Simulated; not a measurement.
# Nudged elastic band run: BH₅O₂Si

The input (input.yaml):

```yaml
crystal:
  periodic: [false, false, false]
  atoms:
    - { symbol: B, position_ang: [-1.668326, 0.548493, 0.481946] }
    - { symbol: O, position_ang: [-0.499946, 0.605885, -0.195882] }
    - { symbol: Si, position_ang: [0.987596, -0.144828, 0.037478] }
    - { symbol: O, position_ang: [1.260305, -1.251214, -1.159281] }
    - { symbol: H, position_ang: [-1.755015, -0.118009, 1.495658] }
    - { symbol: H, position_ang: [-2.607823, 1.178337, 0.050719] }
    - { symbol: H, position_ang: [1.98938, 0.954232, 0.012295] }
    - { symbol: H, position_ang: [0.974652, -0.900986, 1.312139] }
    - { symbol: H, position_ang: [1.407576, -0.918309, -2.052173] }
basis:
  gaussian: { orbitals: def2-SVP }
hamiltonian:
  xc: r2scan
  dispersion: d4
neb:
  order_check: false
  images: 9
  f_tol: 0.05
  max_iterations: 60
  final_atoms:
    - { symbol: B, position_ang: [-0.97242036, 0.44195606, 0.49324989] }
    - { symbol: O, position_ang: [-1.9713003, -0.0199921, -0.29084626] }
    - { symbol: Si, position_ang: [0.94084718, -0.0435137, 0.06967362] }
    - { symbol: O, position_ang: [0.99023567, -1.02082018, -1.29123666] }
    - { symbol: H, position_ang: [-2.84817741, 0.26962266, -0.00324681] }
    - { symbol: H, position_ang: [-1.23031001, 1.15035475, 1.45316519] }
    - { symbol: H, position_ang: [1.74947369, 1.21163221, -0.12835866] }
    - { symbol: H, position_ang: [1.56515806, -0.72747162, 1.25741726] }
    - { symbol: H, position_ang: [1.86489246, -1.30816708, -1.57691856] }
  initial_path:
    images:
      - { positions_ang: [[-1.668326, 0.548493, 0.481946], [-0.499946, 0.605885, -0.195882], [0.987596, -0.144828, 0.037478], [1.260305, -1.251214, -1.159281], [-1.755015, -0.118009, 1.495658], [-2.607823, 1.178337, 0.050719], [1.98938, 0.954232, 0.012295], [0.974652, -0.900986, 1.312139], [1.407576, -0.918309, -2.052173]] }
      - { positions_ang: [[-1.62616038, 0.57717483, 0.56747396], [-0.62256328, 0.45076712, -0.19304711], [0.90535889, -0.15144985, -0.00415847], [1.2596795, -1.24228341, -1.2101363], [-1.79506118, -0.18670677, 1.34112013], [-2.42354155, 1.32228093, 0.17507742], [1.82235706, 0.99999126, -0.06922679], [1.00647516, -0.85166052, 1.27500555], [1.56185479, -0.9645126, -1.89920939]] }
      - { positions_ang: [[-1.58399476, 0.60585666, 0.65300193], [-0.74518055, 0.29564925, -0.19021221], [0.82312177, -0.1580717, -0.04579494], [1.25905399, -1.23335281, -1.26099161], [-1.83510736, -0.25540455, 1.18658226], [-2.2392601, 1.46622487, 0.29943583], [1.65533411, 1.04575052, -0.15074858], [1.03829833, -0.80233504, 1.23787211], [1.71613357, -1.0107162, -1.74624579]] }
      - { positions_ang: [[-1.54182914, 0.63453849, 0.73852989], [-0.86779783, 0.14053137, -0.18737732], [0.74088466, -0.16469354, -0.08743141], [1.25842849, -1.22442222, -1.31184691], [-1.87515354, -0.32410232, 1.03204438], [-2.05497865, 1.6101688, 0.42379425], [1.48831117, 1.09150978, -0.23227037], [1.07012149, -0.75300956, 1.20073866], [1.87041236, -1.0569198, -1.59328218]] }
      - { positions_ang: [[-1.49966352, 0.66322032, 0.82405786], [-0.99041511, -0.01458651, -0.18454243], [0.65864754, -0.17131539, -0.12906789], [1.25780298, -1.21549162, -1.36270222], [-1.91519971, -0.39280009, 0.87750651], [-1.87069719, 1.75411274, 0.54815267], [1.32128822, 1.13726903, -0.31379216], [1.10194465, -0.70368407, 1.16360522], [2.02469114, -1.1031234, -1.44031857]] }
      - { positions_ang: [[-1.4574979, 0.69190215, 0.90958582], [-1.11303239, -0.16970439, -0.18170753], [0.57641043, -0.17793724, -0.17070436], [1.25717748, -1.20656103, -1.41355752], [-1.95524589, -0.46149787, 0.72296864], [-1.68641574, 1.89805667, 0.67251109], [1.15426528, 1.18302829, -0.39531394], [1.13376782, -0.65435859, 1.12647177], [2.17896993, -1.149327, -1.28735497]] }
      - { positions_ang: [[-1.36048239, 0.64191293, 0.82631863], [-1.28468597, -0.13976193, -0.20353528], [0.64929778, -0.15105253, -0.12262876], [1.20378912, -1.16941286, -1.38909335], [-2.1338322, -0.31527376, 0.57772555], [-1.5951946, 1.74851629, 0.82864191], [1.27330696, 1.18874907, -0.34192289], [1.22004586, -0.6689812, 1.15266087], [2.11615443, -1.18109501, -1.34526769]] }
      - { positions_ang: [[-1.26346688, 0.59192371, 0.74305145], [-1.45633955, -0.10981947, -0.22536303], [0.72218513, -0.12416782, -0.07455317], [1.15040076, -1.13226469, -1.36462918], [-2.3124185, -0.16904966, 0.43248246], [-1.50397345, 1.5989759, 0.98477273], [1.39234865, 1.19446986, -0.28853183], [1.30632391, -0.6836038, 1.17884997], [2.05333894, -1.21286303, -1.4031804]] }
      - { positions_ang: [[-1.16645137, 0.5419345, 0.65978426], [-1.62799313, -0.07987702, -0.24719077], [0.79507248, -0.09728311, -0.02647757], [1.0970124, -1.09511652, -1.34016501], [-2.4910048, -0.02282555, 0.28723937], [-1.4127523, 1.44943552, 1.14090355], [1.51139033, 1.20019064, -0.23514077], [1.39260196, -0.69822641, 1.20503907], [1.99052345, -1.24463105, -1.46109312]] }
      - { positions_ang: [[-1.06943586, 0.49194528, 0.57651708], [-1.79964672, -0.04993456, -0.26901852], [0.86795983, -0.0703984, 0.02159802], [1.04362404, -1.05796835, -1.31570083], [-2.6695911, 0.12339855, 0.14199628], [-1.32153116, 1.29989513, 1.29703437], [1.63043201, 1.20591142, -0.18174972], [1.47888001, -0.71284901, 1.23122816], [1.92770795, -1.27639906, -1.51900584]] }
      - { positions_ang: [[-0.97242036, 0.44195606, 0.49324989], [-1.9713003, -0.0199921, -0.29084626], [0.94084718, -0.0435137, 0.06967362], [0.99023567, -1.02082018, -1.29123666], [-2.84817741, 0.26962266, -0.00324681], [-1.23031001, 1.15035475, 1.45316519], [1.74947369, 1.21163221, -0.12835866], [1.56515806, -0.72747162, 1.25741726], [1.86489246, -1.30816708, -1.57691856]] }
```

Run as:

```bash
$ dft run input.yaml --threads 2 --pin off --max-ram 3072MiB --backend cpu --events-out ev --progress --plain --runs-dir out
```

Output, in part (warnings, iteration lines):

```
NEB end point (image 0): max|allowed force component| = 6.189e-3 eV/Å (the criterion of neb.relax_end_points is 1.000e-2)
NEB end point (image 10): max|allowed force component| = 8.182e-3 eV/Å (the criterion of neb.relax_end_points is 1.000e-2)
NEB iter   1: max|band force component| = 3.607e1 eV/Å  barrier→ = 8.0545 eV  barrier← = 6.8260 eV  Δτ_max = 0.1979 Å  (321 SCF iters)
NEB iter   2: max|band force component| = 4.777e0 eV/Å  barrier→ = 5.6427 eV  barrier← = 4.4142 eV  Δτ_max = 0.2000 Å  (299 SCF iters)
NEB iter   3: max|band force component| = 3.158e0 eV/Å  barrier→ = 4.4783 eV  barrier← = 3.2497 eV  Δτ_max = 0.2000 Å  (267 SCF iters)
NEB iter   4: max|band force component| = 2.250e0 eV/Å  barrier→ = 3.9638 eV  barrier← = 2.7353 eV  Δτ_max = 0.2000 Å  (271 SCF iters)
NEB iter   5: max|band force component| = 1.466e0 eV/Å  barrier→ = 3.8027 eV  barrier← = 2.5742 eV  Δτ_max = 0.1946 Å  (264 SCF iters)
NEB iter   6: max|band force component| = 8.990e-1 eV/Å  barrier→ = 3.5351 eV  barrier← = 2.3065 eV  Δτ_max = 0.1974 Å  (263 SCF iters)
NEB iter   7: max|band force component| = 8.670e-1 eV/Å  barrier→ = 3.2218 eV  barrier← = 1.9933 eV  Δτ_max = 0.1998 Å  (279 SCF iters)
NEB iter   8: max|band force component| = 9.115e-1 eV/Å  barrier→ = 3.3103 eV  barrier← = 2.0818 eV  Δτ_max = 0.1016 Å  (269 SCF iters)
NEB iter   9: max|band force component| = 8.650e-1 eV/Å  barrier→ = 3.4278 eV  barrier← = 2.1993 eV  Δτ_max = 0.1016 Å  (248 SCF iters)
NEB iter  10: max|band force component| = 1.167e0 eV/Å  barrier→ = 3.8818 eV  barrier← = 2.6533 eV  Δτ_max = 0.0511 Å  (250 SCF iters)
NEB iter  11: max|band force component| = 7.844e-1 eV/Å  barrier→ = 3.8500 eV  barrier← = 2.6215 eV  Δτ_max = 0.1009 Å  (254 SCF iters)
NEB iter  12: max|band force component| = 1.127e0 eV/Å  barrier→ = 4.3531 eV  barrier← = 3.1246 eV  Δτ_max = 0.2000 Å  (250 SCF iters)
NEB iter  13: max|band force component| = 2.217e0 eV/Å  barrier→ = 6.0300 eV  barrier← = 4.8015 eV  Δτ_max = 0.0974 Å  (258 SCF iters)
NEB iter  14: max|band force component| = 2.449e0 eV/Å  barrier→ = 6.8866 eV  barrier← = 5.6581 eV  Δτ_max = 0.0958 Å  (268 SCF iters)
NEB iter  15: max|band force component| = 1.674e0 eV/Å  barrier→ = 6.8659 eV  barrier← = 5.6373 eV  Δτ_max = 0.0997 Å  (265 SCF iters)
NEB iter  16: max|band force component| = 1.408e0 eV/Å  barrier→ = 6.8470 eV  barrier← = 5.6185 eV  Δτ_max = 0.1002 Å  (257 SCF iters)
NEB iter  17: max|band force component| = 1.772e0 eV/Å  barrier→ = 6.7095 eV  barrier← = 5.4809 eV  Δτ_max = 0.0501 Å  (259 SCF iters)
NEB iter  18: max|band force component| = 2.222e0 eV/Å  barrier→ = 6.3652 eV  barrier← = 5.1367 eV  Δτ_max = 0.0504 Å  (258 SCF iters)
NEB iter  19: max|band force component| = 2.486e0 eV/Å  barrier→ = 6.0387 eV  barrier← = 4.8102 eV  Δτ_max = 0.0994 Å  (250 SCF iters)
NEB iter  20: max|band force component| = 3.302e0 eV/Å  barrier→ = 5.3110 eV  barrier← = 4.0825 eV  Δτ_max = 0.1880 Å  (257 SCF iters)
NEB iter  21: max|band force component| = 2.856e0 eV/Å  barrier→ = 4.1719 eV  barrier← = 2.9434 eV  Δτ_max = 0.2000 Å  (258 SCF iters)
NEB iter  22: max|band force component| = 1.482e0 eV/Å  barrier→ = 4.4980 eV  barrier← = 3.2694 eV  Δτ_max = 0.1987 Å  (269 SCF iters)
NEB iter  23: max|band force component| = 1.127e0 eV/Å  barrier→ = 4.4004 eV  barrier← = 3.1719 eV  Δτ_max = 0.1997 Å  (270 SCF iters)
NEB iter  24: max|band force component| = 7.324e-1 eV/Å  barrier→ = 3.8895 eV  barrier← = 2.6610 eV  Δτ_max = 0.2000 Å  (278 SCF iters)
NEB iter  25: max|band force component| = 1.578e0 eV/Å  barrier→ = 3.6155 eV  barrier← = 2.3870 eV  Δτ_max = 0.1003 Å  (272 SCF iters)
NEB iter  26: max|band force component| = 8.962e-1 eV/Å  barrier→ = 3.4868 eV  barrier← = 2.2583 eV  Δτ_max = 0.0505 Å  (248 SCF iters)
NEB iter  27: max|band force component| = 2.005e0 eV/Å  barrier→ = 3.4120 eV  barrier← = 2.1835 eV  CI = image 8  Δτ_max = 0.1003 Å  (251 SCF iters)
NEB iter  28: max|band force component| = 2.197e0 eV/Å  barrier→ = 3.6092 eV  barrier← = 2.3807 eV  CI = image 8  Δτ_max = 0.1002 Å  (249 SCF iters)
NEB iter  29: max|band force component| = 3.581e0 eV/Å  barrier→ = 3.8175 eV  barrier← = 2.5890 eV  CI = image 8  Δτ_max = 0.1989 Å  (251 SCF iters)
NEB iter  30: max|band force component| = 4.671e0 eV/Å  barrier→ = 4.8996 eV  barrier← = 3.6710 eV  CI = image 8  Δτ_max = 0.1961 Å  (266 SCF iters)
NEB iter  31: max|band force component| = 4.134e0 eV/Å  barrier→ = 5.4023 eV  barrier← = 4.1738 eV  CI = image 8  Δτ_max = 0.2000 Å  (269 SCF iters)
NEB iter  32: max|band force component| = 3.951e0 eV/Å  barrier→ = 5.2683 eV  barrier← = 4.0398 eV  CI = image 8  Δτ_max = 0.2000 Å  (276 SCF iters)
NEB iter  33: max|band force component| = 4.030e0 eV/Å  barrier→ = 5.3741 eV  barrier← = 4.1456 eV  CI = image 8  Δτ_max = 0.2000 Å  (266 SCF iters)
NEB iter  34: max|band force component| = 3.680e0 eV/Å  barrier→ = 5.4091 eV  barrier← = 4.1806 eV  CI = image 8  Δτ_max = 0.1996 Å  (274 SCF iters)
NEB iter  35: max|band force component| = 3.476e0 eV/Å  barrier→ = 5.5400 eV  barrier← = 4.3115 eV  CI = image 8  Δτ_max = 0.1996 Å  (282 SCF iters)
NEB iter  36: max|band force component| = 2.824e0 eV/Å  barrier→ = 5.6272 eV  barrier← = 4.3986 eV  CI = image 8  Δτ_max = 0.2000 Å  (259 SCF iters)
NEB iter  37: max|band force component| = 2.006e0 eV/Å  barrier→ = 5.5587 eV  barrier← = 4.3302 eV  CI = image 8  Δτ_max = 0.1996 Å  (266 SCF iters)
NEB iter  38: max|band force component| = 1.040e0 eV/Å  barrier→ = 5.3398 eV  barrier← = 4.1113 eV  CI = image 8  Δτ_max = 0.1995 Å  (267 SCF iters)
NEB iter  39: max|band force component| = 4.957e-1 eV/Å  barrier→ = 5.2712 eV  barrier← = 4.0427 eV  CI = image 8  Δτ_max = 0.1989 Å  (259 SCF iters)
NEB iter  40: max|band force component| = 1.205e0 eV/Å  barrier→ = 5.2504 eV  barrier← = 4.0219 eV  CI = image 8  Δτ_max = 0.0995 Å  (266 SCF iters)
NEB iter  41: max|band force component| = 1.229e0 eV/Å  barrier→ = 5.2345 eV  barrier← = 4.0060 eV  CI = image 8  Δτ_max = 0.0503 Å  (253 SCF iters)
NEB iter  42: max|band force component| = 4.061e-1 eV/Å  barrier→ = 5.2309 eV  barrier← = 4.0024 eV  CI = image 8  Δτ_max = 0.1017 Å  (254 SCF iters)
NEB iter  43: max|band force component| = 2.802e-1 eV/Å  barrier→ = 5.2255 eV  barrier← = 3.9969 eV  CI = image 8  Δτ_max = 0.1004 Å  (257 SCF iters)
NEB iter  44: max|band force component| = 2.472e-1 eV/Å  barrier→ = 5.2238 eV  barrier← = 3.9953 eV  CI = image 8  Δτ_max = 0.1001 Å  (254 SCF iters)
NEB iter  45: max|band force component| = 2.150e-1 eV/Å  barrier→ = 5.2233 eV  barrier← = 3.9948 eV  CI = image 8  Δτ_max = 0.0999 Å  (255 SCF iters)
NEB iter  46: max|band force component| = 1.804e-1 eV/Å  barrier→ = 5.2227 eV  barrier← = 3.9942 eV  CI = image 8  Δτ_max = 0.0996 Å  (252 SCF iters)
NEB iter  47: max|band force component| = 2.857e-1 eV/Å  barrier→ = 5.2226 eV  barrier← = 3.9940 eV  CI = image 8  Δτ_max = 0.0501 Å  (258 SCF iters)
NEB iter  48: max|band force component| = 4.873e-1 eV/Å  barrier→ = 5.2225 eV  barrier← = 3.9940 eV  CI = image 8  Δτ_max = 0.0250 Å  (256 SCF iters)
NEB iter  49: max|band force component| = 2.265e-1 eV/Å  barrier→ = 5.2225 eV  barrier← = 3.9939 eV  CI = image 8  Δτ_max = 0.0251 Å  (245 SCF iters)
NEB iter  50: max|band force component| = 1.462e-1 eV/Å  barrier→ = 5.2224 eV  barrier← = 3.9939 eV  CI = image 8  Δτ_max = 0.0251 Å  (244 SCF iters)
NEB iter  51: max|band force component| = 9.894e-2 eV/Å  barrier→ = 5.2223 eV  barrier← = 3.9938 eV  CI = image 8  Δτ_max = 0.0251 Å  (255 SCF iters)
NEB iter  52: max|band force component| = 9.178e-2 eV/Å  barrier→ = 5.2224 eV  barrier← = 3.9939 eV  CI = image 8  Δτ_max = 0.0250 Å  (253 SCF iters)
NEB iter  53: max|band force component| = 6.112e-2 eV/Å  barrier→ = 5.2224 eV  barrier← = 3.9939 eV  CI = image 8  Δτ_max = 0.0250 Å  (244 SCF iters)
NEB iter  54: max|band force component| = 7.177e-2 eV/Å  barrier→ = 5.2224 eV  barrier← = 3.9939 eV  CI = image 8  Δτ_max = 0.0125 Å  (242 SCF iters)
NEB iter  55: max|band force component| = 7.836e-2 eV/Å  barrier→ = 5.2224 eV  barrier← = 3.9939 eV  CI = image 8  Δτ_max = 0.0063 Å  (232 SCF iters)
NEB iter  56: max|band force component| = 7.169e-2 eV/Å  barrier→ = 5.2224 eV  barrier← = 3.9939 eV  CI = image 8  Δτ_max = 0.0031 Å  (237 SCF iters)
NEB iter  57: max|band force component| = 6.552e-2 eV/Å  barrier→ = 5.2224 eV  barrier← = 3.9939 eV  CI = image 8  Δτ_max = 0.0063 Å  (195 SCF iters)
NEB iter  58: max|band force component| = 5.595e-2 eV/Å  barrier→ = 5.2224 eV  barrier← = 3.9939 eV  CI = image 8  Δτ_max = 0.0125 Å  (219 SCF iters)
NEB iter  59: max|band force component| = 6.374e-2 eV/Å  barrier→ = 5.2224 eV  barrier← = 3.9939 eV  CI = image 8  Δτ_max = 0.0250 Å  (234 SCF iters)
NEB iter  60: max|band force component| = 6.084e-2 eV/Å  barrier→ = 5.2224 eV  barrier← = 3.9939 eV  CI = image 8  Δτ_max = 0.0250 Å  (243 SCF iters)
Error: NEB band did not converge after 60 iterations: max|band force component| = 6.08e-2 eV/Å (threshold 5.0e-2); raise `neb.max_iterations` in a new run, which can start from the last band evaluated (`neb.initial_path`, with `crystal.atoms` and `neb.final_atoms` set to its first and last images), …
```

The run ended unconverged. The band didn't meet its force threshold, so its energies are provisional: the largest band force was still 0.06 eV/Å, and over the last iterations the top stayed at 5.22 eV. Neighbouring images lie up to 2.1 Å apart, so the band is torn or far too coarse. The orbitals stay closed-shell, which can raise the energy where a bond breaks towards radicals; this wasn't checked here.

Final band (atoms are numbered from 1 in the order of the input):

```json
{"image": "0", "path coordinate (Å)": "0.00", "energy (eV)": "0.00", "B1–H5 (Å)": "1.22", "O2–Si3 (Å)": "1.68", "B1–Si3 (Å)": "2.78"}
{"image": "1", "path coordinate (Å)": "1.35", "energy (eV)": "0.04", "B1–H5 (Å)": "1.22", "O2–Si3 (Å)": "1.68", "B1–Si3 (Å)": "2.79"}
{"image": "2", "path coordinate (Å)": "2.70", "energy (eV)": "0.12", "B1–H5 (Å)": "1.21", "O2–Si3 (Å)": "1.65", "B1–Si3 (Å)": "2.99"}
{"image": "3", "path coordinate (Å)": "4.05", "energy (eV)": "0.04", "B1–H5 (Å)": "1.21", "O2–Si3 (Å)": "1.69", "B1–Si3 (Å)": "2.76"}
{"image": "4", "path coordinate (Å)": "5.39", "energy (eV)": "0.02", "B1–H5 (Å)": "1.21", "O2–Si3 (Å)": "1.68", "B1–Si3 (Å)": "2.77"}
{"image": "5", "path coordinate (Å)": "6.74", "energy (eV)": "0.07", "B1–H5 (Å)": "1.21", "O2–Si3 (Å)": "1.67", "B1–Si3 (Å)": "2.90"}
{"image": "6", "path coordinate (Å)": "8.10", "energy (eV)": "0.09", "B1–H5 (Å)": "1.21", "O2–Si3 (Å)": "1.65", "B1–Si3 (Å)": "2.99"}
{"image": "7", "path coordinate (Å)": "9.46", "energy (eV)": "0.36", "B1–H5 (Å)": "1.28", "O2–Si3 (Å)": "1.66", "B1–Si3 (Å)": "2.79"}
{"image": "8", "path coordinate (Å)": "10.82", "energy (eV)": "5.22", "B1–H5 (Å)": "2.54", "O2–Si3 (Å)": "1.74", "B1–Si3 (Å)": "2.74"}
{"image": "9", "path coordinate (Å)": "12.87", "energy (eV)": "1.39", "B1–H5 (Å)": "2.00", "O2–Si3 (Å)": "2.61", "B1–Si3 (Å)": "2.04"}
{"image": "10", "path coordinate (Å)": "14.93", "energy (eV)": "1.23", "B1–H5 (Å)": "1.95", "O2–Si3 (Å)": "2.93", "B1–Si3 (Å)": "2.02"}
```

The run took 11 min on 2 threads of AMD EPYC 9R14 (Zen 4), on a shared host, peak memory 0.16 GiB.
